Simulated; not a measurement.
A set of 12 reactions (redistribution), with CCSD(T)/CBS values in kJ/mol:

```
                                                                                                 reaction     ΔE
                                                `N[SiH](O)BO` + `CCS[SiH3]` → `OBCS[SiH3]` + `C[SiH](N)O`  -84.1
                                  `Cl[SiH](Cl)[GeH3]` + `CC(C)[Si]N` → `N[SiH](Cl)[GeH3]` + `CC(C)[Si]Cl`   13.3
                                `C[O][SnH]([CH3])[OH]` + `[Br][Au]` → `[CH3][SnH]([OH])[Br]` + `C[O][Au]`   75.9
                                  `C[SiH2]S[SiH2][GaH2]` + `[SiH3]P` → `P[SiH2][GaH2]` + `C[SiH2]S[SiH3]`    3.6
                                                `N[CH2][GaH][OH]` + `CB(C)F` → `[OH][GaH][F]` + `CB(C)CN`   33.1
                                                            `OCNBF` + `CCO[SiH3]` → `CCOBF` + `OCN[SiH3]`   18.6
                                          `O=CB(F)[SiH3]` + `B[S][AlH2]` → `F[B]([AlH2])[SiH3]` + `BSC=O`  143.9
                        `[OH][AlH][SiH2][SeH]` + `C=CO[SiH2]C` → `C[SiH2][SiH2][SeH]` + `C=C[O][AlH][OH]`  -43.7
                                        `C#C[SiH2]B(C)F` + `C=N[SiH2]C` → `C=NB(C)F` + `C#C[SiH2][SiH2]C`  -66.1
`[AlH2][SiH]([SiH3])[SiH3]` + `[CH3][Al]([NH2])[NH2]` → `N[SiH]([SiH3])[SiH3]` + `[CH3][Al]([NH2])[AlH2]`   79.1
                `Cl[SiH](Cl)[GeH3]` + `F[SiH](F)S[SiH2]Cl` → `F[SiH](F)[SiH](Cl)Cl` + `Cl[SiH2][S][GeH3]`   54.2
                                                                  `N#COBO` + `BCOCO` → `OBOCO` + `BCOC#N`   -6.8
```

Gas-phase electronic energies from the program, PBE0-D4/def2-TZVP geometries. CBS: MP2 limit from def2 TZ/QZ plus the TZ coupled-cluster correction, frozen cores. This one scheme is used for every species. Functionals use def2-TZVPP. B3LYP here is the variant with VWN-RPA as its local correlation; programs differ in this. Elements past krypton have def2 core potentials. For Au, Br, Ga, Ge, Se, Sn outer-core shells are correlated without core-valence functions, which leaves a few kJ/mol of doubt a bond. Scalar relativity is left out up to krypton. Each species was taken in one conformer, which may not be the lowest.

Task: Give the mean, mean absolute and largest difference (level minus CCSD(T)/CBS, kJ/mol) for: PBE-D4, r2SCAN-D4, PBE0-D4, B3LYP-D4, ωB97X-V, ωB97M-V, B2PLYP, PBE, r2SCAN, SCS-MP2/def2-TZVPP, HF/def2-QZVPP, MP2/def2-QZVPP, SCS-MP2/def2-QZVPP, MP2/CBS(def2). (An estimate is asked.)

Result: The calculation gave: 
```tsv
level	mean	mean absolute	largest
PBE-D4	-5.7	7.9	-32.1
r2SCAN-D4	-4.0	5.7	-20.7
PBE0-D4	-3.2	3.8	-17.5
B3LYP-D4	-3.0	3.9	-13.5
ωB97X-V	-1.1	2.6	-5.3
ωB97M-V	0.0	2.0	6.4
B2PLYP	-2.6	2.8	-7.3
PBE	-6.3	8.7	-32.7
r2SCAN	-4.1	5.8	-20.9
SCS-MP2/def2-TZVPP	-0.6	2.4	-5.9
HF/def2-QZVPP	0.5	10.2	37.3
MP2/def2-QZVPP	0.2	2.6	6.1
SCS-MP2/def2-QZVPP	-0.3	2.4	6.2
MP2/CBS(def2)	0.6	2.5	6.7
```

The largest T1 diagnostic in the set is 0.033, for `C[O][Au]` (customary mark 0.02).

CCSD(T)/CBS is a level of theory with its own doubt, and the functionals carry their triple-zeta basis error, so these figures describe this set and don't rank the functionals.

Wall times of runs on species here (2 to 15 atoms): PBE-D4/def2-TZVPP single point (47 runs), 0.65 to 39 s each on 2 to 4 threads, plus one NVIDIA H100 GPU for 3 of the runs; B3LYP-D4/def2-TZVPP single point (47 runs), 0.95 to 16 s each on 2 to 4 threads, plus one NVIDIA H100 GPU for 3 of the runs; wB97X-V/def2-TZVPP single point (47 runs), 1.9 to 28 s each on 2 to 4 threads, plus one NVIDIA H100 GPU for 3 of the runs; CCSD(T)/def2-QZVPP single point (3 runs), 16 to 26 s each on 2 threads, plus one NVIDIA H100 GPU for 2 of the runs; PBE0-D4/def2-TZVP relaxation (47 runs), 5.5 s to 7.2 min each on 2 to 4 threads, plus one NVIDIA H100 GPU for 3 of the runs; PBE0-D4/def2-TZVP vibrational analysis (34 runs), 13 s to 6.6 min each on 2 to 4 threads, plus one NVIDIA H100 GPU for one of the runs. They ran on various AMD EPYC, Arm Neoverse and Intel Xeon processors (where recorded). Some hosts and some GPUs were shared with other jobs. The program was a development build.
